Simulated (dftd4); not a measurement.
C$_{2}$H$_{10}$BN, charge -1, doublet, at the geometry of the source list (a state made from the parent by changing its charge; the spin is typed, not shown lowest); D4 for revpbe run with dftd4 4.2.0.

dftd4 was given this input:
```
$ dftd4 mol.xyz --func revpbe --charge -1 --json dftd4.json --noedisp

# file mol.xyz
14

B      1.25460000     0.28220000     0.81690000
H      1.84900000    -0.72330000     1.06550000
H      1.76290000     0.91750000    -0.05490000
H      1.03460000     0.93010000     1.79660000
C     -0.10710000    -1.14110000    -0.83750000
N     -0.21740000    -0.18940000     0.25800000
C     -1.03850000     0.95350000    -0.11320000
H     -1.08970000    -1.47870000    -1.18160000
H      0.41760000    -0.66330000    -1.66360000
H      0.47850000    -1.99910000    -0.51580000
H     -0.63880000    -0.65320000     1.05850000
H     -2.04080000     0.64840000    -0.42920000
H     -0.55050000     1.48220000    -0.93080000
H     -1.11440000     1.63410000     0.73130000
```

What the program printed (banner, timings and long lists left out):

```
                    ____  _____ _____     ____  _  _
      -------------|  _ \|  ___|_   _|---|  _ \| || |------------
     |             | | | | |_    | | ___ | | | | || |_           |
     |             | |_| |  _|   | ||___|| |_| |__   _|          |
     |             |____/|_|     |_|     |____/   |_|            |
     |             ===================================           |
     |            E. Caldeweyher, S. Ehlert & S. Grimme          |
     |          Mulliken Center for Theoretical Chemistry        |
     |                    University of Bonn                     |
      -----------------------------------------------------------

Rational (Becke-Johnson) damping: revpbe-D4-ATM
---------------------
  s6         1.0000
  s8         1.7468
  s9         1.0000
  a1         0.5363
  a2         3.0726
 alp        16.0000
--------------------

Dispersion energy:      -3.8457137705336E-02 Eh

[Info] JSON dump of results written to 'dftd4.json'
```
